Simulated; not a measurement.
A set of 12 reactions (atomization), with CCSD(T)/CBS values in kJ/mol:

| reaction | ΔE |
| --- | --- |
| `FC1=C(F)C(F)C1` → 4 C• + 3 F• + 3 H• | 4293.0 |
| `C=CCOC(F)(F)F` → 4 C• + 3 F• + 5 H• + O• | 5424.7 |
| `[SiH3]C[SiH2][TeH]` → C• + 8 H• + 2 Si• + Te• | 3719.5 |
| `C=C[SiH2][S][GeH3]` → 2 C• + Ge• + 8 H• + S• + Si• | 4413.4 |
| `CC(C)=CBF` → B• + 4 C• + F• + 8 H• | 5832.2 |
| `[Cl][K]` → Cl• + K• | 428.6 |
| `N=CCF` → 2 C• + F• + 4 H• + N• | 3112.6 |
| `FB1C[SiH]1Br` → B• + Br• + C• + F• + 3 H• + Si• | 2909.0 |
| `S[CH2][SbH2]` → C• + 5 H• + S• + Sb• | 2313.5 |
| `O[SiH](O)C#[C][GeH3]` → 2 C• + Ge• + 6 H• + 2 O• + Si• | 4597.6 |
| `C=COBO` → B• + 2 C• + 5 H• + 2 O• | 4256.1 |
| `[F][AlH][CH2][SiH3]` → Al• + C• + F• + 6 H• + Si• | 3377.4 |

Program: an electronic-structure code. Geometries: PBE0-D4/def2-TZVP. ΔE: electronic, gas phase. CCSD(T)/CBS is the MP2 limit (def2-TZVPP, def2-QZVPP) plus CCSD(T) − MP2 in def2-TZVPP, frozen cores. This one scheme is used for every species, atoms too. DFT in def2-TZVPP. B3LYP here is the variant with VWN-RPA as its local correlation; programs differ in this. No spin–orbit coupling; open shells (•) take unrestricted orbitals. Spin–orbit coupling would lower the free atoms: a little for Al, B, C, Cl, F, O, S, Si; clearly for Br, Ge; strongly for Te. Elements past krypton have def2 core potentials. For Br, Ge, K, Sb, Te outer-core shells are correlated without core-valence functions, so the limit isn't a true one: a few kJ/mol of doubt a bond, and 10 to 20 or more in all where bonds break to atoms. Scalar relativity is left out up to krypton. One conformer a species, not always the lowest.

**Question.** Give the mean, mean absolute and largest difference (level minus CCSD(T)/CBS, kJ/mol) for: PBE-D4, PBE0-D4, ωB97M-V, B2PLYP, PBE, B3LYP, MP2/def2-TZVPP, SCS-MP2/def2-TZVPP, CCSD/def2-TZVPP, CCSD(T)/def2-TZVPP, HF/def2-QZVPP, HF/CBS(def2), MP2/CBS(def2), CCSD/CBS(def2). (Estimate.)

**Answer.** Computed: 
```tsv
level	mean	mean absolute	largest
PBE-D4	76.5	89.6	230.5
PBE0-D4	4.6	40.2	83.3
ωB97M-V	6.6	17.6	31.9
B2PLYP	-44.5	44.5	-80.1
PBE	55.8	80.5	211.5
B3LYP	-42.7	42.7	-93.5
MP2/def2-TZVPP	-28.3	42.9	-118.5
SCS-MP2/def2-TZVPP	-56.5	56.5	-93.5
CCSD/def2-TZVPP	-157.1	157.1	-242.9
CCSD(T)/def2-TZVPP	-97.8	97.8	-139.8
HF/def2-QZVPP	-1007.5	1007.5	-1586.7
HF/CBS(def2)	-1006.6	1006.6	-1585.8
MP2/CBS(def2)	69.6	75.1	171.7
CCSD/CBS(def2)	-59.3	59.3	-103.1
```

The largest T1 diagnostic in the set is 0.018, for Al• (customary mark 0.045).

CCSD(T)/CBS is a level of theory with its own doubt, and the functionals carry their triple-zeta basis error, so these figures describe this set and don't rank the functionals.

Wall times of runs on species here (2 to 14 atoms): PBE-D4/def2-TZVPP single point (12 runs), 0.76 to 4 s each on 2 to 4 threads, plus one NVIDIA H100 GPU for 3 of the runs; B97M-V/def2-TZVPP single point (7 runs), 2.3 to 13 s each on 2 to 4 threads, plus one NVIDIA H100 GPU for one of the runs; MP2/def2-QZVPP single point (11 runs), 5 to 64 s each on 2 to 4 threads, plus one NVIDIA H100 GPU for 3 of the runs; PBE0-D4/def2-TZVP vibrational analysis (7 runs), 13 s to 3.1 min each on 2 to 4 threads, plus one NVIDIA H100 GPU for one of the runs. They ran on various AMD EPYC and Arm Neoverse processors (where recorded). Some hosts and some GPUs were shared, so the times are rough. The program was a development build.
